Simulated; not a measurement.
Program: an electronic-structure code.

input.yaml

```yaml
crystal:
  lattice:
    - [0.0, 5.43, 5.43]
    - [5.43, 0.0, 5.43]
    - [5.43, 5.43, 0.0]
  atoms:
    - { symbol: Si, position: [-0.0104103, -0.01025782, 0.03055133] }
    - { symbol: Si, position: [0.12593177, 0.12607771, 0.131197] }
    - { symbol: Si, position: [0.00682533, 0.00697311, 0.5034334] }
    - { symbol: Si, position: [0.11337753, 0.11352546, 0.65920841] }
    - { symbol: Si, position: [0.00797024, 0.49897297, -0.00627761] }
    - { symbol: Si, position: [0.12593303, 0.61641846, 0.13120669] }
    - { symbol: Si, position: [0.00681891, 0.48240488, 0.50344252] }
    - { symbol: Si, position: [0.14184967, 0.61813206, 0.62151835] }
    - { symbol: Si, position: [0.49882656, 0.00812006, -0.00628035] }
    - { symbol: Si, position: [0.61626578, 0.12608024, 0.13121089] }
    - { symbol: Si, position: [0.48225673, 0.00696524, 0.50344575] }
    - { symbol: Si, position: [0.61798706, 0.14199524, 0.62151466] }
    - { symbol: Si, position: [0.49882297, 0.4989687, -0.00628792] }
    - { symbol: Si, position: [0.63475121, 0.63490095, 0.09507088] }
    - { symbol: Si, position: [0.51100282, 0.5111484, 0.46633505] }
    - { symbol: Si, position: [0.61799211, 0.61814024, 0.62150664] }
    - { symbol: Cu, position: [0.81346357, 0.81360979, 0.55895391] }
magnetization:
  spin_polarized: true
basis:
  ecutwfc: 420.0
kpoints:
  mp_grid: { grid: [2, 2, 2] }
hamiltonian:
  xc: pbe
scf:
  occupations: { method: gaussian, width: 0.02 }
  lower_state_search: "off"
  max_iter: 54
neb:
  images: 5
  f_tol: 0.05
  initial_path: linear
  max_iterations: 8
  optimiser: fire
  final_atoms:
    - { symbol: Si, position: [-0.0104103, -0.01025782, 0.03055133] }
    - { symbol: Si, position: [0.12593177, 0.12607771, 0.131197] }
    - { symbol: Si, position: [0.00682533, 0.00697311, 0.5034334] }
    - { symbol: Si, position: [0.11337753, 0.11352546, 0.65920841] }
    - { symbol: Si, position: [0.00797024, 0.49897297, -0.00627761] }
    - { symbol: Si, position: [0.12593303, 0.61641846, 0.13120669] }
    - { symbol: Si, position: [0.00681891, 0.48240488, 0.50344252] }
    - { symbol: Si, position: [0.14184967, 0.61813206, 0.62151835] }
    - { symbol: Si, position: [0.49882656, 0.00812006, -0.00628035] }
    - { symbol: Si, position: [0.61626578, 0.12608024, 0.13121089] }
    - { symbol: Si, position: [0.48225673, 0.00696524, 0.50344575] }
    - { symbol: Si, position: [0.61798706, 0.14199524, 0.62151466] }
    - { symbol: Si, position: [0.49882297, 0.4989687, -0.00628792] }
    - { symbol: Si, position: [0.63475121, 0.63490095, 0.09507088] }
    - { symbol: Si, position: [0.51100282, 0.5111484, 0.46633505] }
    - { symbol: Si, position: [0.61799211, 0.61814024, 0.62150664] }
    - { symbol: Cu, position: [0.81346357, 0.81360979, 0.55895391] }
  order_check: true
```

Command:

```bash
$ dft run input.yaml --threads 2 --pin off --max-ram 5120MiB --backend cpu --events-out ev --progress --plain --runs-dir out
```

Question: What does the program answer?

Answer: The input was rejected before any iteration.

```
Error: invalid value for `neb.final_atoms`: is identical to crystal.atoms — the two endpoints must differ for a path to exist
```

Time and hardware: the PBE path search behind this (17 atoms in its input) lasted 0.02 s of wall time on 2 threads of Intel Xeon Platinum 8488C (Sapphire Rapids). The host was shared with other jobs. The program was a development build.
